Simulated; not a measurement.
Results of a calculation; reference values are marked as such.
Ce, 58 electrons, occupied as [Xe] 4f1 5d1 6s2 (the NIST ground configuration).

Level of theory: scalar-relativistic Kohn-Sham, PBE, spin-unpolarised, spherical densities, finite nucleus; Fermi nuclear charge, rms radius 4.8771 fm (a radial shooting solver on a logarithmic mesh with Libxc functionals).

Energy parts (Ry):
total: -17720.0755
kinetic: 18779.8678
electron-nucleus: -42921.7804
Hartree: 6840.2133
exchange-correlation: -418.3762

Orbitals (lengths in bohr, moments of r in powers of bohr; r(max) is where P^2 peaks):
orbital	occ.	eigenvalue (Ry)	r(max)
1s	2	-2959.532	0.01574
2s	2	-473.8755	0.08907
2p	6	-424.4266	0.07168
3s	2	-102.0423	0.2546
3p	6	-86.31309	0.2492
3d	10	-63.96428	0.2052
4s	2	-20.64770	0.5931
4p	6	-15.51283	0.6191
4d	10	-8.12063	0.6522
5s	2	-2.98301	1.372
5p	6	-1.70709	1.545
4f	1	-0.39562	0.7081
6s	2	-0.27522	3.745
5d	1	-0.22487	2.159
6p	0	-0.09911	4.883

The highest occupied level is 5d at -3.060 eV. The electron density at the nucleus is 3.977e+05 e/bohr^3 (large components only). The density falls to 0.001 e/bohr^3 at r = 5.44 bohr. For comparison, the ionisation energy in NIST's Atomic Spectra Database is 5.539 eV (measured). In exact Kohn-Sham theory the highest level is minus the ionisation energy, but local and semilocal functionals leave it too shallow, through self-interaction and a potential that decays too fast; potentials with the right tail come closer. Summed over all electrons, <r^2> = 93.22 bohr^2, which gives a Langevin (diamagnetic) susceptibility term of -73.8 x 10^-6 cm^3/mol.

Beside tabulated values, note that spin-unpolarised runs miss the spin-polarisation part of the exchange energy of open shells.

Run time: the calculation behind this needed 2.8 s (wall time) on one thread (processor not recorded).
